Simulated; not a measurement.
The multiplicity was assumed; other spin states weren't computed. The geometry has D4h symmetry (within 0.05 Å) and had no frequency check at the DFT level, so a distortion to lower symmetry isn't ruled out.

Cartesian coordinates (Å):
```xyz
57

Cu     0.0000     0.0000     0.0001
N      1.9768    -0.0004     0.0039
N      2.3968     2.3958     0.0003
C      2.7786     1.1232     0.0014
C      2.7780    -1.1243     0.0061
C      4.1823     0.7074     0.0008
C      4.1820    -0.7091     0.0047
C      5.3813     1.4338    -0.0040
C      5.3806    -1.4361     0.0050
C      6.5810     0.7061    -0.0045
C      6.5807    -0.7089     0.0003
H      5.3655     2.5334    -0.0079
H      5.3645    -2.5356     0.0085
H      7.5420     1.2428    -0.0088
H      7.5414    -1.2461     0.0000
N      0.0005     1.9768    -0.0038
N     -2.3957     2.3967    -0.0072
C     -1.1231     2.7785    -0.0055
C      1.1244     2.7781    -0.0009
C     -0.7073     4.1823    -0.0030
C      0.7092     4.1820     0.0007
C     -1.4338     5.3813    -0.0019
C      1.4361     5.3806     0.0065
C     -0.7061     6.5810     0.0039
C      0.7089     6.5807     0.0084
H     -2.5333     5.3656    -0.0051
H      2.5357     5.3644     0.0100
H     -1.2428     7.5420     0.0055
H      1.2461     7.5414     0.0136
N     -1.9768     0.0004    -0.0037
N     -2.3968    -2.3958    -0.0001
C     -2.7786    -1.1232    -0.0010
C     -2.7780     1.1243    -0.0058
C     -4.1823    -0.7074    -0.0002
C     -4.1820     0.7091    -0.0042
C     -5.3813    -1.4338     0.0049
C     -5.3806     1.4361    -0.0044
C     -6.5810    -0.7061     0.0055
C     -6.5807     0.7089     0.0005
H     -5.3655    -2.5334     0.0088
H     -5.3645     2.5356    -0.0080
H     -7.5420    -1.2428     0.0100
H     -7.5414     1.2461     0.0009
N     -0.0005    -1.9768     0.0039
N      2.3957    -2.3967     0.0072
C      1.1231    -2.7785     0.0054
C     -1.1244    -2.7781     0.0009
C      0.7073    -4.1823     0.0026
C     -0.7092    -4.1820    -0.0010
C      1.4338    -5.3813     0.0010
C     -1.4361    -5.3806    -0.0071
C      0.7061    -6.5810    -0.0052
C     -0.7089    -6.5807    -0.0095
H      2.5333    -5.3656     0.0041
H     -2.5357    -5.3644    -0.0106
H      1.2428    -7.5420    -0.0071
H     -1.2461    -7.5414    -0.0150
```
Charge 0, spin multiplicity 2.

Predict the charge on the central atom (Mulliken), highest occupied spin orbital and dipole moment from PBE-D3(BJ)/def2-SVP.


```
Item                                      Value
-------------------------------------  --------
charge on the central atom (Mulliken)    0.49 e
highest occupied spin orbital          -4.92 eV
dipole moment                            0.00 D
```
